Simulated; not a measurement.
Results of a calculation; reference values are marked as such.
The protactinium ion Pa2+, configuration [Rn] 5f2 6d1 (the NIST ground configuration).

Level of theory: Dirac Kohn-Sham, PBE, spin-unpolarised, spherical densities, point nucleus; open shells fill j = l - 1/2 first (a radial shooting solver on a logarithmic mesh with Libxc functionals).

Energy parts (hartree):
| part | energy |
|---|---|
| total | -27301.3737 |
| kinetic | 33309.1369 |
| electron-nucleus | -70305.1421 |
| Hartree | 10163.4726 |
| exchange-correlation | -468.8411 |

Orbitals (lengths in bohr, moments of r in powers of bohr; r(90%) holds 90 % of the orbital's charge):
orbital  occ.  eigenvalue (hartree)      <r>   <1/r>       <r^4>  r(90%)
1s1/2       2             -4145.557  0.01386   120.7   2.070e-07  0.0256
2s1/2       2             -771.3259  0.05744   30.41  0.00002828  0.0908
2p1/2       2             -743.3144  0.04660   30.30  0.00001625  0.0788
2p3/2       4             -610.0021  0.05670   22.50  0.00003017  0.0922
3s1/2       2             -194.2718   0.1495   11.07    0.001007   0.221
3p1/2       2             -181.5892   0.1406   10.96   0.0008570   0.213
3p3/2       4             -150.9616   0.1588   8.902    0.001346   0.238
3d3/2       4             -130.8820   0.1370   8.805   0.0008547   0.213
3d5/2       6             -124.6361   0.1424   8.386   0.0009731   0.220
4s1/2       2             -49.45795   0.3256   4.739     0.02059   0.466
4p1/2       2             -43.77173   0.3242   4.624     0.02107   0.470
4p3/2       4             -35.83293   0.3605   3.916     0.03182   0.521
4d3/2       4             -26.77730   0.3579   3.735     0.03371   0.531
4d5/2       6             -25.31384   0.3688   3.588     0.03781   0.546
4f5/2       6             -13.42562   0.3597   3.315     0.04150   0.559
4f7/2       8             -13.04841   0.3651   3.260     0.04390   0.567
5s1/2       2             -11.23337   0.6827   2.090      0.3813   0.964
5p1/2       2              -9.05177   0.7118   1.976      0.4630    1.01
5p3/2       4              -7.20604   0.7910   1.716      0.7065    1.13
5d3/2       4              -4.02381   0.8917   1.491       1.240    1.30
5d5/2       6              -3.75188   0.9202   1.436       1.409    1.34
6s1/2       2              -2.13206    1.513  0.8784       9.348    2.15
6p1/2       2              -1.51009    1.693  0.7758       15.24    2.43
6p3/2       4              -1.20901    1.919  0.6706       25.27    2.76
5f5/2       2              -0.55463    1.532  0.8769       18.67    2.50
5f7/2       0              -0.52829    1.577  0.8531       21.30    2.59
6d3/2       1              -0.52352    2.759  0.4593       122.2    4.12
6d5/2       0              -0.50017    2.865  0.4409       141.4    4.28

The highest occupied level is 6d3/2 at -14.246 eV. The configuration is held as typed, so some empty levels lie below it. The density falls to 0.001 e/bohr^3 at r = 4.09 bohr. Summed over all electrons, <r^2> = 62.20 bohr^2, which gives a Langevin (diamagnetic) susceptibility term of -49.3 x 10^-6 cm^3/mol.

Time and hardware: the run behind this took 0.31 s on one thread (processor not recorded).
